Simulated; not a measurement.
Z-matrix (Å, degrees):
```
C
N 1 1.467
H 1 1.093 2 110.5
H 1 1.094 2 111.7 3 -120.2
H 1 1.093 2 110.7 3 118.6
Si 2 1.713 1 118.1 3 23.8
Si 2 1.716 1 117.6 3 -160.8
Cl 6 2.063 2 112.0 1 72.3
H 6 1.477 2 108.9 1 -168.8
H 6 1.480 2 109.6 1 -44.4
Cl 7 2.060 2 110.6 1 68.6
H 7 1.477 2 108.6 1 -172.3
H 7 1.480 2 111.0 1 -47.9
```

Charge 0, multiplicity 1.

(1) List the PBE/def2-TZVPP orbital energies in eV. (An estimate is asked.)

Results:

(1) Computed: Occupied: -2738.93, -2738.88, -1780.82, -1780.80, -380.85, -270.16, -249.52, -249.46, -190.20, -190.14, -190.05, -190.04, -190.00, -189.99, -138.45, -138.42, -95.23, -95.21, -95.17, -95.15, -95.14, -95.12, -22.44, -20.54, -20.43, -17.01, -14.13, -12.97, -11.30, -11.20, -11.05, -9.59, -9.51, -9.35, -9.15, -8.99, -8.05, -7.80, -7.66, -7.50, -6.56. Lowest empty: -0.68, -0.57, -0.35, 0.34, 0.61, 0.77, 1.05, 1.27.
